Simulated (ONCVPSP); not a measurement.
**U (Z = 92): excitation energies, all-electron against ONCV**

U, optimised norm-conserving Vanderbilt (ONCV), made with ONCVPSP 4.0.1 (PBE, fully relativistic). Core [Xe] 4f14 5d10, reference 5f3 6s2 6p6 6d2 7s1. Waves: 6s+7s: rc 2.75 bohr, ncon 4, nbas 7, qcut 3.6 1/bohr, 2 projectors; 6p: rc 1.85 bohr, ncon 4, nbas 8, qcut 4 1/bohr, 3 projectors, debl 0.4 Ha; 6d: rc 3.80 bohr, ncon 5, nbas 10, qcut 4.8 1/bohr, 2 projectors, debl 0.8 Ha; 5f: rc 1.55 bohr, ncon 4, nbas 9, qcut 11.8 1/bohr, 2 projectors, debl 1.1 Ha. Local part: polynomial inside 1.05 bohr (lpopt 5, dvloc0 -1 Ha). Core correction: Teter function, fcfact 2.25, rcfact 1.3.

Open shells are filled in proportion to 2j + 1.

In the p channel the program set the typed energies aside and used -0.746, 0.250, 0.650 Ha (j = l + 1/2; the other j can differ).

Energies are relative to the spin-unpolarised reference configuration 5f3 6s2 6p6 6d2 7s1; without spin polarisation the order of configurations can differ from experiment. Not all tests gave a result: 1 of 4 tests not solved or not reliable.

| valence configuration | charge | ΔE all-electron (eV) | error AE − PS (meV) |
| --- | --- | --- | --- |
| 5f3 6s2 6p6 6d1 7s2 | 0 | -1.968 | -10 |
| 5f3 6s2 6p6 6d1 7s1 | +1 | 4.748 | -3.9 |
| 5f3 6s2 6p6 6d1 7s0 | +2 | 16.796 | +1.1 |

Levels in the configuration 5f3 6s2 6p6 6d1 7s2:

```tsv
level	all-electron (eV)	pseudo (eV)
5f j=7/2	-2.868	-2.837
5f j=5/2	-3.698	-3.661
6s j=1/2	-47.603	-47.520
6p j=3/2	-21.037	-21.055
6p j=1/2	-29.900	-29.898
6d j=5/2	-2.145	-2.160
6d j=3/2	-2.635	-2.652
7s j=1/2	-4.242	-4.236
```

Note: ghosts flagged at negative energy: s at -272.8 eV, p3/2 at -308.6 eV, p3/2 at -51.0 eV, d5/2 at -16.1 eV, d3/2 at -4.2 eV; GHOST(+) flagged for p1/2 at 26.7 eV. A true bound ghost makes a file unfit for plane-wave use.

Timing: the ONCVPSP run behind this took 14 s of wall time on one thread (processor not recorded).
